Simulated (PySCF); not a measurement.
C3H3BF2O. Atoms are numbered in the order given.

```xyz
10

F      1.1665    -1.8516     0.0000
B     -0.0004    -1.2162     0.0000
F     -1.1133    -1.9483     0.0000
C     -0.0945     0.3329     0.0000
C     -1.0693     1.2912     0.0000
C      0.0452     2.3004     0.0000
O      1.0088     1.1953     0.0000
H     -2.1637     1.3149     0.0000
H      0.1641     2.9279     0.9093
H      0.1641     2.9279    -0.9093
```

Coordinates come from a PBE-D3(BJ)/def2-SVP optimisation. The structure was generated by enumeration, and PubChem lists no compound with its InChIKey, so it may never have been made. One conformer was computed; it need not be the lowest.

Method: r2SCAN/def2-TZVP (PySCF).

ESP charges are fitted to the potential on shells at 1.4 to 2.0 van der Waals radii. Atomic charges (e):

```
atom  Mulliken  meta-Löwdin  ESP fit
----  --------  -----------  -------
F1       -0.25        -0.28    -0.24
B2        0.55         0.63      [?]
F3       -0.26        -0.29    -0.26
C4        0.09         0.06     0.16
C5       -0.27        -0.19    -0.47
C6        0.07         0.02      [?]
O7       -0.31        -0.36    -0.36
H8        0.15         0.14      [?]
H9        0.12         0.13      [?]
H10       0.12         0.13      [?]
```

Some entries are withheld; supply them. (An estimate is asked for; the answer gives what the named calculation found.)


- B2, ESP fit: 0.57
- C6, ESP fit: 0.23
- H8, ESP fit: 0.22
- H9, ESP fit: 0.08
- H10, ESP fit: 0.08

Computed Mayer and Wiberg (Löwdin basis) orders of the bonds:
```json
[
 {"bond": "F1–B2", "Mayer": "1.20", "Wiberg": "2.08"},
 {"bond": "B2–F3", "Mayer": "1.17", "Wiberg": "2.06"},
 {"bond": "B2–C4", "Mayer": "1.04", "Wiberg": "1.16"},
 {"bond": "C4–C5", "Mayer": "1.69", "Wiberg": "1.76"},
 {"bond": "C5–C6", "Mayer": "1.02", "Wiberg": "1.23"},
 {"bond": "C4–O7", "Mayer": "1.01", "Wiberg": "1.45"},
 {"bond": "C6–O7", "Mayer": "0.95", "Wiberg": "1.31"},
 {"bond": "C5–H8", "Mayer": "0.94", "Wiberg": "0.88"},
 {"bond": "C6–H9", "Mayer": "0.93", "Wiberg": "0.88"},
 {"bond": "C6–H10", "Mayer": "0.93", "Wiberg": "0.88"}
]
```
